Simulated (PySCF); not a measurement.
Sn(CF3)3(H), C₃HF₉Sn, SMILES F[C](F)([SnH]([C](F)(F)F)[C](F)(F)F)F (PBE0/def2-SVP optimised geometry):

```
14

Sn     0.195    -1.369     0.000
C     -0.562    -2.404     1.789
F     -0.107    -3.660     1.833
F     -1.895    -2.454     1.811
F     -0.160    -1.788     2.903
C     -0.566     0.697     0.000
F     -1.899     0.738    -0.032
F     -0.166     1.350     1.094
F     -0.112     1.369    -1.062
C     -0.578    -2.405    -1.782
F     -0.138    -3.666    -1.823
F     -0.173    -1.798    -2.901
F     -1.911    -2.438    -1.798
H      1.899    -1.369     0.000
```

Level of theory: PBE0/def2-TZVP, def2 effective core potentials past Kr (PySCF 2.14.0).

### Question
What are the frontier orbital energies and the dipole moment?

### Answer
HOMO-2 -10.02 eV, HOMO-1 -9.30 eV, HOMO -9.29 eV, LUMO -0.81 eV, LUMO+1 -0.57 eV; dipole moment 1.68 D.

On the same geometry PBE/def2-TZVP, def2 effective core potentials past Kr (PySCF 2.14.0) gives HOMO-2 -8.53 eV, HOMO-1 -7.77 eV, HOMO -7.77 eV, LUMO -1.72 eV, LUMO+1 -1.30 eV; dipole moment 1.43 D.
